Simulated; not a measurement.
Reactions of CH7NSiZn, SMILES `N[CH2][Zn][SiH3]`.

Computed with an electronic-structure code on PBE0-D4/def2-TZVP structures; ΔE is electronic, products minus reactants. CCSD(T)/CBS adds triple-zeta CCSD(T) − MP2 to the extrapolated MP2 energy (def2 sets, frozen cores). This one scheme is used for every species, atoms too. Functionals use def2-TZVPP. B3LYP here is the variant with VWN-RPA as its local correlation; programs differ in this. No spin–orbit coupling; open shells (•) take unrestricted orbitals. Spin–orbit coupling would lower the free atoms: a little for C, Si. Bonds to Br, Zn are less sure, by a few kJ/mol each and by 10 to 20 or more in all where they break to atoms, as the def2 sets lack core-valence functions. Scalar relativity is left out up to krypton. One conformer a species, not always the lowest.

```json
{"reaction": "`N[CH2][Zn][SiH3]` + `BO` → `BO[SiH3]` + `N[CH2][ZnH]`", "r2SCAN-D4 (eV)": "-0.56", "ωB97X-V (eV)": "-0.66", "MP2/CBS(def2) (eV)": "-0.71", "B3LYP-D4 (eV)": "-0.63"}
{"reaction": "`N[CH2][Zn][SiH3]` + `O[SiH3]` → `O[SiH2][Zn][SiH3]` + CH₃NH₂", "r2SCAN-D4 (eV)": "-0.50", "ωB97X-V (eV)": "-0.52", "MP2/CBS(def2) (eV)": "-0.42", "B3LYP-D4 (eV)": "-0.52"}
{"reaction": "`N[CH2][Zn][SiH3]` + BH₃ → `[BH2][Zn][SiH3]` + CH₃NH₂", "r2SCAN-D4 (eV)": "-0.19", "ωB97X-V (eV)": "-0.24", "MP2/CBS(def2) (eV)": "-0.14", "B3LYP-D4 (eV)": "-0.19"}
{"reaction": "`N[CH2][Zn][SiH3]` + `[F][AlH][CH2]CCl` → `[SiH3][AlH][CH2]CCl` + `N[CH2][Zn][F]`", "r2SCAN-D4 (eV)": "1.20", "ωB97X-V (eV)": "1.13", "MP2/CBS(def2) (eV)": "1.20", "B3LYP-D4 (eV)": "1.21"}
{"reaction": "`N[CH2][Zn][SiH3]` + `FB(F)Br` → `N[CH2][Zn][F]` + `FB([SiH3])Br`", "r2SCAN-D4 (eV)": "0.92", "ωB97X-V (eV)": "0.82", "MP2/CBS(def2) (eV)": "0.77", "B3LYP-D4 (eV)": "0.88"}
{"reaction": "`N[CH2][Zn][SiH3]` → C• + 7 H• + N• + Si• + Zn (atom)", "r2SCAN-D4 (eV)": "33.94", "ωB97X-V (eV)": "34.16", "MP2/CBS(def2) (eV)": "33.95", "B3LYP-D4 (eV)": "33.84"}
{"reaction": "`N[CH2][Zn][SiH3]` + `BS` → `B[S][Zn][CH2]N` + SiH₄", "r2SCAN-D4 (eV)": "-0.78", "ωB97X-V (eV)": "-0.76", "MP2/CBS(def2) (eV)": "-0.91", "B3LYP-D4 (eV)": "-0.74"}
{"reaction": "`N[CH2][Zn][SiH3]` + HCl → `[SiH3][Zn][Cl]` + CH₃NH₂", "r2SCAN-D4 (eV)": "-2.01", "ωB97X-V (eV)": "-2.06", "MP2/CBS(def2) (eV)": "-2.07", "B3LYP-D4 (eV)": "-2.00"}
{"reaction": "`N[CH2][Zn][SiH3]` + `C1CO1` → `[SiH3]C1CO1` + `N[CH2][ZnH]`", "r2SCAN-D4 (eV)": "0.36", "ωB97X-V (eV)": "0.27", "MP2/CBS(def2) (eV)": "0.25", "B3LYP-D4 (eV)": "0.32"}
{"reaction": "`N[CH2][Zn][SiH3]` → `N[CH]([SiH3])[ZnH]`", "r2SCAN-D4 (eV)": "0.27", "ωB97X-V (eV)": "0.24", "MP2/CBS(def2) (eV)": "0.20", "B3LYP-D4 (eV)": "0.26"}
```

Q: Give the CCSD(T)/CBS values in the same order. (Estimate.)

A: The calculation gave: -0.64, -0.49, -0.21, 1.16, 0.80, 33.84, -0.82, -2.06, 0.30, 0.25 eV.

Largest T1 diagnostic: 0.017, for Zn (atom).

Wall times of runs on species here (2 to 13 atoms): PBE0-D4/def2-TZVPP single point (22 runs), 0.2 to 4.9 s each on 2 to 4 threads, plus one NVIDIA H100 GPU for one of the runs; B3LYP-D4/def2-TZVPP single point (22 runs), 0.25 to 8 s each on 2 to 4 threads, plus one NVIDIA H100 GPU for one of the runs; CCSD(T)/def2-TZVPP single point (14 runs), 0.25 s to 4.8 min each on 2 to 4 threads; PBE0-D4/def2-TZVP vibrational analysis (18 runs), 1.5 s to 2.7 min each on 2 to 4 threads, plus one NVIDIA H100 GPU for one of the runs. They ran on various AMD EPYC, Arm Neoverse and Intel Xeon processors (where recorded). Some hosts and some GPUs were shared, so the times are rough. The program was a development build.
